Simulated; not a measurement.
Nudged elastic band run: Cl2H5NO2Zr

Input file:

```yaml
crystal:
  periodic: [false, false, false]
  atoms:
    - { symbol: Zr, position_ang: [-0.165121, -0.05799, 0.062704] }
    - { symbol: Cl, position_ang: [0.157698, -0.06492, 2.467044] }
    - { symbol: O, position_ang: [1.61642, -0.124553, -0.579223] }
    - { symbol: H, position_ang: [2.525455, -0.264122, -0.843201] }
    - { symbol: "N", position_ang: [-0.74802, 1.696072, -0.72318] }
    - { symbol: H, position_ang: [-1.680503, 2.08183, -0.593546] }
    - { symbol: H, position_ang: [-0.190401, 2.322117, -1.29801] }
    - { symbol: Cl, position_ang: [-1.157593, -2.016688, -0.964044] }
    - { symbol: O, position_ang: [-2.402911, -0.01596, 0.907203] }
    - { symbol: H, position_ang: [-2.834499, -0.825012, 0.593244] }
    - { symbol: H, position_ang: [-2.325223, -0.093172, 1.870709] }
basis:
  gaussian: { orbitals: def2-SVP }
hamiltonian:
  xc: pbe0
neb:
  order_check: false
  images: 7
  f_tol: 0.05
  max_iterations: 60
  final_atoms:
    - { symbol: Zr, position_ang: [-0.6227561, -0.18037987, -0.60376059] }
    - { symbol: Cl, position_ang: [-0.30568326, 0.77994545, 3.10143819] }
    - { symbol: O, position_ang: [1.24361466, -0.4518594, -0.34096447] }
    - { symbol: H, position_ang: [2.09670343, -0.6969066, 0.01955075] }
    - { symbol: "N", position_ang: [-0.8888759, 1.7749028, -0.99394713] }
    - { symbol: H, position_ang: [-1.78049663, 2.26578954, -0.95769888] }
    - { symbol: H, position_ang: [-0.15591564, 2.45051724, -1.20150771] }
    - { symbol: Cl, position_ang: [-1.37564633, -1.45696788, -2.46764154] }
    - { symbol: O, position_ang: [-1.80753319, -0.68155986, 0.88965043] }
    - { symbol: H, position_ang: [-2.50887226, -1.27749323, 1.16359211] }
    - { symbol: H, position_ang: [-1.09923678, 0.1116138, 2.29098885] }
  initial_path:
    images:
      - { positions_ang: [[-0.165121, -0.05799, 0.062704], [0.157698, -0.06492, 2.467044], [1.61642, -0.124553, -0.579223], [2.525455, -0.264122, -0.843201], [-0.74802, 1.696072, -0.72318], [-1.680503, 2.08183, -0.593546], [-0.190401, 2.322117, -1.29801], [-1.157593, -2.016688, -0.964044], [-2.402911, -0.01596, 0.907203], [-2.834499, -0.825012, 0.593244], [-2.325223, -0.093172, 1.870709]] }
      - { positions_ang: [[-0.12394737, -0.04404154, 0.04780603], [0.1119169, -0.05689507, 2.56849296], [1.70168575, -0.09442386, -0.60172134], [2.46171312, -0.43717073, -0.83074147], [-0.81764943, 1.72551323, -0.72298927], [-1.77147238, 2.00298816, -0.69878863], [-0.26809984, 2.42478167, -1.16816771], [-1.16555837, -2.02346862, -0.9401112], [-2.36616493, -0.01186381, 0.86311775], [-2.82560695, -0.77390087, 0.48194561], [-2.1415145, -0.07391656, 1.90085726]] }
      - { positions_ang: [[-0.08277374, -0.03009309, 0.03290807], [0.0661358, -0.04887014, 2.66994192], [1.7869515, -0.06429472, -0.62421969], [2.39797124, -0.61021946, -0.81828194], [-0.88727886, 1.75495446, -0.72279855], [-1.86244176, 1.92414632, -0.80403125], [-0.34579867, 2.52744634, -1.03832542], [-1.17352373, -2.03024924, -0.91617839], [-2.32941886, -0.00776762, 0.81903249], [-2.81671489, -0.72278974, 0.37064723], [-1.95780601, -0.05466112, 1.93100553]] }
      - { positions_ang: [[-0.04160011, -0.01614463, 0.0180101], [0.0203547, -0.04084521, 2.77139089], [1.87221724, -0.03416558, -0.64671803], [2.33422935, -0.78326819, -0.80582241], [-0.95690829, 1.7843957, -0.72260782], [-1.95341114, 1.84530449, -0.90927388], [-0.42349751, 2.63011101, -0.90848312], [-1.1814891, -2.03702986, -0.89224559], [-2.2926728, -0.00367142, 0.77494724], [-2.80782284, -0.67167861, 0.25934884], [-1.77409751, -0.03540567, 1.96115379]] }
      - { positions_ang: [[-0.00042647, -0.00219618, 0.00311213], [-0.02542641, -0.03282028, 2.87283985], [1.95748299, -0.00403644, -0.66921638], [2.27048747, -0.95631692, -0.79336287], [-1.02653772, 1.81383693, -0.72241709], [-2.04438051, 1.76646265, -1.01451651], [-0.50119635, 2.73277568, -0.77864083], [-1.18945447, -2.04381049, -0.86831278], [-2.25592673, 0.00042477, 0.73086198], [-2.79893078, -0.62056749, 0.14805045], [-1.59038902, -0.01615023, 1.99130205]] }
      - { positions_ang: [[-0.15600888, -0.0467421, -0.14860605], [-0.09549062, 0.17037115, 2.92998943], [1.77901591, -0.11599218, -0.5871534], [2.22704146, -0.89146434, -0.59013447], [-0.99212227, 1.8041034, -0.7902996], [-1.97840954, 1.89129437, -1.0003121], [-0.41487617, 2.66221107, -0.88435755], [-1.23600244, -1.89709983, -1.26814497], [-2.14382834, -0.17007139, 0.77055909], [-2.72641615, -0.78479892, 0.40193587], [-1.46760096, 0.01579078, 2.06622375]] }
      - { positions_ang: [[-0.31159129, -0.09128802, -0.30032423], [-0.16555483, 0.37356258, 2.98713902], [1.60054883, -0.22794792, -0.50509043], [2.18359545, -0.82661176, -0.38690606], [-0.95770681, 1.79436986, -0.85818211], [-1.91243857, 2.0161261, -0.9861077], [-0.328556, 2.59164646, -0.99007427], [-1.2825504, -1.75038918, -1.66797716], [-2.03172996, -0.34056755, 0.81025621], [-2.65390152, -0.94903036, 0.65582128], [-1.3448129, 0.04773178, 2.14114545]] }
      - { positions_ang: [[-0.46717369, -0.13583394, -0.45204241], [-0.23561905, 0.57675402, 3.04428861], [1.42208175, -0.33990366, -0.42302745], [2.14014944, -0.76175918, -0.18367766], [-0.92329136, 1.78463633, -0.92606462], [-1.8464676, 2.14095782, -0.97190329], [-0.24223582, 2.52108185, -1.09579099], [-1.32909837, -1.60367853, -2.06780935], [-1.91963158, -0.5110637, 0.84995332], [-2.58138689, -1.11326179, 0.9097067], [-1.22202484, 0.07967279, 2.21606715]] }
      - { positions_ang: [[-0.6227561, -0.18037987, -0.60376059], [-0.30568326, 0.77994545, 3.10143819], [1.24361466, -0.4518594, -0.34096447], [2.09670343, -0.6969066, 0.01955075], [-0.8888759, 1.7749028, -0.99394713], [-1.78049663, 2.26578954, -0.95769888], [-0.15591564, 2.45051724, -1.20150771], [-1.37564633, -1.45696788, -2.46764154], [-1.80753319, -0.68155986, 0.88965043], [-2.50887226, -1.27749323, 1.16359211], [-1.09923678, 0.1116138, 2.29098885]] }
```

Run as:

```bash
$ dft run input.yaml --threads 4 --pin off --max-ram 5120MiB --backend cpu --events-out ev --progress --plain --runs-dir out
```

Output, in part (warnings, iteration lines, the closing report on the highest movable image, with atoms numbered from 0):

```
NEB end point (image 0): max|allowed force component| = 2.266e-2 eV/Å (the criterion of neb.relax_end_points is 1.000e-2)
NEB end point (image 8): max|allowed force component| = 2.544e-2 eV/Å (the criterion of neb.relax_end_points is 1.000e-2)
NEB iter   1: max|band force component| = 8.388e0 eV/Å  barrier→ = 4.1230 eV  barrier← = 3.1139 eV  Δτ_max = 0.2000 Å  (267 SCF iters)
NEB iter   2: max|band force component| = 1.936e0 eV/Å  barrier→ = 1.9191 eV  barrier← = 0.9101 eV  Δτ_max = 0.2000 Å  (252 SCF iters)
NEB iter   3: max|band force component| = 1.398e0 eV/Å  barrier→ = 1.2953 eV  barrier← = 0.2862 eV  Δτ_max = 0.1977 Å  (222 SCF iters)
NEB iter   4: max|band force component| = 2.437e0 eV/Å  barrier→ = 1.0423 eV  barrier← = 0.0332 eV  Δτ_max = 0.0994 Å  (222 SCF iters)
NEB iter   5: max|band force component| = 1.263e0 eV/Å  barrier→ = 1.0350 eV  barrier← = 0.0259 eV  Δτ_max = 0.2000 Å  (225 SCF iters)
NEB iter   6: max|band force component| = 3.554e0 eV/Å  barrier→ = 1.0340 eV  barrier← = 0.0249 eV  Δτ_max = 0.0999 Å  (235 SCF iters)
NEB iter   7: max|band force component| = 6.988e-1 eV/Å  barrier→ = 1.0296 eV  barrier← = 0.0205 eV  Δτ_max = 0.1991 Å  (220 SCF iters)
NEB iter   8: max|band force component| = 4.324e-1 eV/Å  barrier→ = 1.0291 eV  barrier← = 0.0201 eV  CI = image 7  Δτ_max = 0.1978 Å  (221 SCF iters)
NEB iter   9: max|band force component| = 3.085e-1 eV/Å  barrier→ = 1.0283 eV  barrier← = 0.0193 eV  CI = image 7  Δτ_max = 0.0760 Å  (224 SCF iters)
NEB iter  10: max|band force component| = 2.442e-1 eV/Å  barrier→ = 1.0282 eV  barrier← = 0.0191 eV  CI = image 7  Δτ_max = 0.0286 Å  (231 SCF iters)
NEB iter  11: max|band force component| = 1.453e-1 eV/Å  barrier→ = 1.0280 eV  barrier← = 0.0190 eV  CI = image 7  Δτ_max = 0.1947 Å  (225 SCF iters)
NEB iter  12: max|band force component| = 5.870e-1 eV/Å  barrier→ = 1.0279 eV  barrier← = 0.0189 eV  CI = image 7  Δτ_max = 0.0998 Å  (221 SCF iters)
NEB iter  13: max|band force component| = 8.640e-2 eV/Å  barrier→ = 1.0279 eV  barrier← = 0.0189 eV  CI = image 7  Δτ_max = 0.0996 Å  (216 SCF iters)
NEB iter  14: max|band force component| = 1.098e-1 eV/Å  barrier→ = 1.0279 eV  barrier← = 0.0188 eV  CI = image 7  Δτ_max = 0.0500 Å  (202 SCF iters)
NEB iter  15: max|band force component| = 8.375e-2 eV/Å  barrier→ = 1.0278 eV  barrier← = 0.0188 eV  CI = image 7  Δτ_max = 0.0395 Å  (196 SCF iters)
NEB iter  16: max|band force component| = 2.101e-2 eV/Å  barrier→ = 1.0278 eV  barrier← = 0.0187 eV  CI = image 7  Δτ_max = 0.0000 Å  (405 SCF iters)
Total energy: -31971.69514962 eV, -1174.9381255553 hartree
Atom 0 at    -0.577007    -0.103141    -0.395798 Å, force    -0.000189     0.003870     0.003606 eV/Å
Atom 1 at    -0.140302     0.728681     2.639243 Å, force    -0.001808    -0.002142    -0.001414 eV/Å
Atom 2 at     1.305959    -0.400009    -0.309203 Å, force     0.001216    -0.000781     0.004177 eV/Å
Atom 3 at     2.145913    -0.696086     0.043452 Å, force     0.001891     0.000387    -0.004305 eV/Å
Atom 4 at    -0.886764     1.809230    -0.927705 Å, force    -0.000968    -0.001413    -0.004361 eV/Å
Atom 5 at    -1.788503     2.282061    -0.952564 Å, force    -0.000507    -0.001369     0.002276 eV/Å
Atom 6 at    -0.164033     2.473425    -1.197923 Å, force     0.001479    -0.000581     0.000706 eV/Å
Atom 7 at    -1.353103    -1.434043    -2.212438 Å, force    -0.000588    -0.000259    -0.000900 eV/Å
Atom 8 at    -1.910813    -0.702939     0.984657 Å, force    -0.001838     0.000456     0.000049 eV/Å
Atom 9 at    -2.653286    -1.311575     1.035431 Å, force     0.000348    -0.000227    -0.001115 eV/Å
Atom 10 at    -1.182759    -0.008001     2.192549 Å, force     0.000964     0.002057     0.001281 eV/Å
Dipole moment:    -0.029389     0.121404     0.249370 e Å
```

The run converged. A vibrational analysis at the climbing image gives one clearly imaginary mode, 55i cm⁻¹: a first-order saddle point. The orbitals stay closed-shell, which can raise the energy where a bond breaks towards radicals; this wasn't checked here.

Final band (atoms are numbered from 1 in the order of the input):

| image | path coordinate (Å) | energy (eV) | Zr1–Cl2 (Å) | O9–H11 (Å) | Cl2–H11 (Å) |
| --- | --- | --- | --- | --- | --- |
| 0 | 0.00 | 0.00 | 2.43 | 0.97 | 2.55 |
| 1 | 0.49 | 0.02 | 2.44 | 0.97 | 2.47 |
| 2 | 0.97 | 0.07 | 2.45 | 0.97 | 2.41 |
| 3 | 1.46 | 0.13 | 2.47 | 0.97 | 2.34 |
| 4 | 1.95 | 0.21 | 2.50 | 0.98 | 2.21 |
| 5 | 2.44 | 0.40 | 2.59 | 1.00 | 1.97 |
| 6 | 2.92 | 0.86 | 2.86 | 1.15 | 1.63 |
| 7 | 3.41 | 1.03 | 3.18 | 1.57 | 1.35 |
| 8 | 4.10 | 1.01 | 3.84 | 1.76 | 1.32 |

Run time: 5 min on 4 threads of Arm Neoverse V2 (shared host), peak memory 0.38 GiB.
